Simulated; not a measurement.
Frontier orbitals of C$_{4}$H$_{9}$F$_{3}$O$_{2}$Sn, SMILES `C[O][SnH]([CH3])[O]CC(F)(F)F`.

```xyz
19

C     2.154    0.195    1.222
O     1.695    0.424   -0.087
Sn    0.389   -0.737   -0.971
C     0.670   -0.553   -3.056
O    -1.358    0.153   -0.669
C    -1.609    0.951    0.434
C    -1.959    0.134    1.661
F    -2.180    0.930    2.715
F    -0.952   -0.699    1.994
F    -3.045   -0.620    1.485
H     2.131   -0.865    1.509
H     3.191    0.538    1.296
H     1.558    0.748    1.958
H     0.406   -2.260   -0.201
H    -0.285   -0.706   -3.559
H     1.396   -1.281   -3.416
H     1.031    0.455   -3.262
H    -0.763    1.593    0.715
H    -2.469    1.598    0.231
```

Total charge 0; spin multiplicity 1. Correlated methods include outer-core shells of Sn, which these sets cover unevenly. Sn takes the def2 core potential. The structure was optimised at the PBE0-D4/def2-TZVP level. It is one conformer, not always the lowest. Basis def2-TZVPP, the Gaussian-basis code of the program.

```csv
functional,HOMO (eV),LUMO (eV),gap (eV)
LDA (SPW92),-6.37,-1.46,4.91
PBE,-6.21,-1.20,5.01
revPBE,-6.14,-1.10,5.04
B97M-V,-6.68,-1.02,5.66
PBE0,-7.77,-0.23,7.54
B3LYP,-7.54,-0.57,6.97
HSE06 (plane-wave form),-7.37,-0.60,6.77
LC-ωPBE,-10.56,2.00,12.56
ωB97M-V,-10.18,1.43,11.61
```

From PBE to PBE0 the HOMO moves by −1.57 eV and the LUMO by +0.97 eV, and with ωB97M-V by −3.97 and +2.63 eV, so the gap grows from 5.00 to 11.61 eV with exact exchange. A positive LUMO is unbound and depends on the basis.

B3LYP here is the variant with VWN-RPA as its local correlation; programs differ in this. LC-ωPBE has ω = 0.4 bohr⁻¹.

Wall-clock times of runs on this molecule (19 atoms): PBE0-D4/def2-TZVPP single point, 2.8 s; B97M-V/def2-TZVPP single point, 3.6 s; LC-wPBE/def2-TZVPP single point, 4 s; wB97M-V/def2-TZVPP single point, 5.5 s; PBE0-D4/def2-TZVP relaxation, 80 s. They ran on one NVIDIA H100 GPU, with 6 threads (processor not recorded). Some GPUs were shared, so the times are rough. The program was a development build.
